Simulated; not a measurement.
Problem. Coulomb parameter of the 4f shell of the thulium ion Tm2+ in the model configuration [Xe] 4f12 6s1, as a second difference U = [E(n + 0.5) + E(n - 0.5) - 2 E(n)] / (0.5)^2 with all orbitals relaxed. "Bare": the charge of the atom changes with n. "Screened": the 6s shell takes up the change at fixed total charge, which measures U(4f,4f) + U(6s,6s) - 2 U(4f,6s). Calculated with a radial shooting solver on a logarithmic mesh with Libxc functionals: scalar-relativistic Kohn-Sham, PBE, spin-unpolarised, spherical densities, finite nucleus; Fermi nuclear charge, rms radius 5.2256 fm. Estimate both.

Solution. U(bare) = 18.540 eV, U(screened by 6s) = 7.811 eV, against the Slater integral F0(4f,4f) = 33.883 eV with frozen orbitals.

Cost: 5 timed runs behind this took 0.14 to 0.16 s of wall time each (median 0.15 s), on one thread (processor not recorded).
